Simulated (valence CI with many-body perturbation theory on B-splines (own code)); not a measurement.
Level structure of Bk XXXV

Calculated by relativistic CI+MBPT: three valence electrons over a frozen Dirac-Fock core [Kr] 4d10 4f14, radial functions for each j: 9 s, 9 p, 8 d, 6 f, 3 g, 1 h, with the one-electron correlation potential Σ1, the two-electron term Σ2, the three-electron term Σ3, Breit, model QED; selected CI, second order for the rest, scaled by the run's own slope (own B-spline code, finite nucleus).

No measured spectrum was set against this ion. As an estimate, large intervals hold to a few tenths of a per cent, small ones and those within an open d or f shell to about a per cent. The list stops below the first excitations out of the core.

Levels 1 to 7 of 7, with energies above the lowest level, (5s^2 5p1/2) J=1/2. "Leading %" is the weight of the configuration and term that name the level; weights of strongly mixed levels are sums over their largest components and can fall short, so below about 35 % the name and the second component can differ from the true leading terms, or belong to a minority configuration. In the jj column 3d3/2^4 stands for four electrons in 3d with j = 3/2. Lifetimes count E1, E2, E3, M1 and M2 decay at the calculated energies, and are blank where another channel may lead or the interval is too uncertain; long ones can be off by a factor of two.

```csv
No.,Configuration,Term,J,E (cm⁻¹),Leading %,Leading jj,Lifetime,g
1,5s²5p,²P°,1/2,0,100,5s^2 5p1/2 (100 %),,0.661
2,5s5p²,⁴P,1/2,628330,53,5s 5p1/2^2 (99 %),29.7 ps,2.124
3,5s²5p,²P°,3/2,826750,99,5s^2 5p3/2 (99 %),111 ns,1.331
4,5s5p²,⁴P,3/2,1380600,90,5s 5p1/2 5p3/2 (100 %),109 ps,1.645
5,5s5p²,²D,5/2,1428000,61,5s 5p1/2 5p3/2 (99 %),66.6 ps,1.349
6,5s5p²,²D,3/2,1488600,61,5s 5p1/2 5p3/2 (97 %),1.72 ps,1.004
7,5s5p²,²P,1/2,1495000,69,5s 5p1/2 5p3/2 (99 %),1.07 ps,1.268
```

The ionisation energy to 5s² ¹S0 of the next ion comes out as 1241 eV (NIST: 1240 ± 60 eV (theoretical)). All 7 levels together are meant to be complete up to 1777300 cm⁻¹.

Time and hardware: the calculation behind this took 2.1 min of wall time on one thread of Arm Neoverse N1. The host was shared with other jobs.
